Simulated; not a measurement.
All-electron atom: Ti IV in [Ne] 3p6 3d1 4d2 (not the ground configuration). Method: scalar-relativistic Kohn-Sham, B86b exchange with PBE correlation, spin-polarised, spherical densities, finite nucleus; open shells are filled with parallel spins first; Fermi nuclear charge, rms radius 3.5921 fm; computed with a radial shooting solver on a logarithmic mesh with Libxc functionals.

Radial electron density D(r) = 4 pi r^2 rho(r):

| r (bohr) | D(r) (e/bohr) | spin D(r) |
|---|---|---|
| 0.003914 | 1.228 | -0.0000912 |
| 0.004449 | 1.545 | -0.000115 |
| 0.005097 | 1.963 | -0.000146 |
| 0.005839 | 2.485 | -0.000184 |
| 0.006637 | 3.090 | -0.000229 |
| 0.007604 | 3.873 | -0.000286 |
| 0.008711 | 4.825 | -0.000356 |
| 0.009901 | 5.895 | -0.000434 |
| 0.01134 | 7.238 | -0.000532 |
| 0.01289 | 8.706 | -0.000638 |
| 0.01477 | 10.49 | -0.000765 |
| 0.01692 | 12.49 | -0.000906 |
| 0.01923 | 14.53 | -0.00105 |
| 0.02204 | 16.83 | -0.00120 |
| 0.02525 | 19.15 | -0.00135 |
| 0.02869 | 21.24 | -0.00148 |
| 0.03287 | 23.22 | -0.00159 |
| 0.03766 | 24.78 | -0.00166 |
| 0.0428 | 25.71 | -0.00169 |
| 0.04904 | 26.01 | -0.00167 |
| 0.05618 | 25.56 | -0.00161 |
| 0.06386 | 24.53 | -0.00152 |
| 0.07316 | 23.01 | -0.00140 |
| 0.08382 | 21.41 | -0.00123 |
| 0.09526 | 20.22 | -0.000891 |
| 0.1091 | 19.72 | -0.0000250 |
| 0.125 | 20.26 | 0.00206 |
| 0.1421 | 21.73 | 0.00630 |
| 0.1628 | 23.94 | 0.0152 |
| 0.1851 | 26.03 | 0.0305 |
| 0.212 | 27.47 | 0.0581 |
| 0.2429 | 27.36 | 0.102 |
| 0.2761 | 25.51 | 0.164 |
| 0.3163 | 21.90 | 0.256 |
| 0.3624 | 17.32 | 0.378 |
| 0.4118 | 13.11 | 0.519 |
| 0.4718 | 9.697 | 0.689 |
| 0.5406 | 7.890 | 0.867 |
| 0.6144 | 7.566 | 1.02 |
| 0.7039 | 8.041 | 1.13 |
| 0.8064 | 8.485 | 1.16 |
| 0.9166 | 8.260 | 1.09 |
| 1.05 | 7.140 | 0.924 |
| 1.203 | 5.390 | 0.710 |
| 1.367 | 3.643 | 0.524 |
| 1.567 | 2.136 | 0.405 |
| 1.795 | 1.211 | 0.404 |
| 2.04 | 0.8360 | 0.505 |
| 2.337 | 0.7850 | 0.679 |
| 2.656 | 0.8453 | 0.816 |
| 3.043 | 0.8444 | 0.839 |
| 3.486 | 0.7057 | 0.705 |
| 3.963 | 0.4919 | 0.492 |
| 4.54 | 0.2713 | 0.271 |
| 5.201 | 0.1192 | 0.119 |
| 5.911 | 0.04371 | 0.0437 |
| 6.773 | 0.01138 | 0.0114 |
| 7.759 | 0.002134 | 0.00213 |
| 8.819 | 0.0003161 | 0.000316 |

D(r) has 4 maxima, at r = 0.0483, 0.226, 0.833, 2.85 bohr, and minima at 0.109, 0.600, 2.25 bohr, inside which lie 2.14, 10.63, 17.28 electrons.

Run time: the run behind this took 0.14 s of wall time on one thread (processor not recorded).
